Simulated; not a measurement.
Consider the germylene loss: `B[SiH]([GeH3])C=O` → `B[SiH2]C=O` + `[GeH2]`.

Gas-phase electronic energies from the program, PBE0-D4/def2-TZVP geometries. CCSD(T)/CBS is the MP2 limit (def2-TZVPP, def2-QZVPP) plus CCSD(T) − MP2 in def2-TZVPP, frozen cores. DFT in def2-TZVPP. B3LYP here is the variant with VWN-RPA as its local correlation; programs differ in this. For Ge outer-core shells are correlated without core-valence functions, which leaves a few kJ/mol of doubt a bond. Scalar relativity is left out up to krypton. Each species was taken in one conformer, which may not be the lowest.

CCSD(T)/CBS gives +2.08 eV.

Q: Another level gave +2.02 eV. Which?
A. CCSD/def2-TZVPP
B. ωB97X-V/def2-TZVPP
C. B3LYP-D4/def2-TZVPP
D. r2SCAN/def2-TZVPP

A: A. CCSD/def2-TZVPP 2.02, ωB97X-V 2.09, r2SCAN 2.26, B3LYP-D4 1.93 eV.

Largest T1 diagnostic among the species: 0.016.

From PBE to PBE0 (25 % exact exchange), in def2-TZVPP and without D4, ΔE moves by +0.06 eV. In def2-TZVPP, CCSD(T) changes the Hartree–Fock value by +0.52 eV (the triples alone add +0.09 eV) and MP2 changes it by +0.69 eV. The D4 term adds +0.16 eV with B3LYP and +0.09 eV with PBE0; it sums over pairs of atoms, weighted by their polarisabilities, and B3LYP, whose exchange is more repulsive, gets the larger term.

CCSD(T)/CBS has its own doubt, a few kJ/mol and more with outer-core shells, so smaller differences from it don't rank the levels.

Wall times of runs on species here (3 to 12 atoms): PBE0-D4/def2-TZVPP single point (3 runs), 0.55 to 4.1 s each; PBE0-D4/def2-TZVP relaxation (3 runs), 2.7 s to 1.8 min each. They ran on 2 to 4 threads of AMD EPYC 7R43 or Arm Neoverse V1 (where recorded). Some hosts were shared, so the times are rough. The program was a development build.
